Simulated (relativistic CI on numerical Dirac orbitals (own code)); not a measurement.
# Cf⁸³⁺: q coefficients and field-shift factors

These numbers are calculated, not measured: Dirac-Coulomb-Breit CI, KLI orbitals optimised for each configuration, derivatives by finite differences, unscaled Slater integrals, QED left out (own radial code, finite nucleus).

Configurations in the expansion (outside the closed core [Ne]): 3s²3p³, 3s²3p²3d, 3s3p⁴, 3s²3p3d², 3p⁵, 3s3p³3d, 3p³3d², 3s3p²3d². Levels of other configurations are missing.

With x = (α/α₀)² − 1 an excitation energy changes as ω = ω₀ + qx; K = 2q/ω₀ is the relative enhancement. Terms are leading LS components, so labels can repeat. The field-shift factor is F = δν/δ⟨r²⟩ for the transition from the lowest level.

Lowest level 3s²3p³ ²P°3/2.

```csv
Level,ω₀ (cm⁻¹),q (cm⁻¹),K,F (GHz/fm²)
3s²3p²3d ²D3/2,2703061,268000,0.198,224
3s²3p²3d ²D5/2,5255111,2.783e+06,1.06,443
3s²3p³ ⁴S°3/2,11421576,1.721e+07,3.01,-12100
3s²3p³ ²D°5/2,11545380,1.718e+07,2.98,-12100
3s²3p³ ²P°1/2,11730750,1.722e+07,2.94,-12100
3s3p⁴ ⁴P5/2,13786533,1.808e+07,2.62,-79700
3s²3p²3d ⁴F3/2,13996893,1.766e+07,2.52,-34300
3s²3p²3d ⁴F5/2,14070507,1.744e+07,2.48,-13900
3s²3p²3d ⁴D1/2,14088553,1.763e+07,2.5,-31600
3s3p⁴ ²S1/2,14150298,1.781e+07,2.52,-47900
3s²3p²3d ²D3/2,14169582,1.763e+07,2.49,-32700
3s²3p²3d ²G7/2,14202017,1.74e+07,2.45,-11800
3s²3p²3d ²D5/2,14595835,1.758e+07,2.41,-15800
```

At this charge energies of transitions that change n are usually good to better than 1 %, and those within a shell (Δn = 0) to a few per cent.
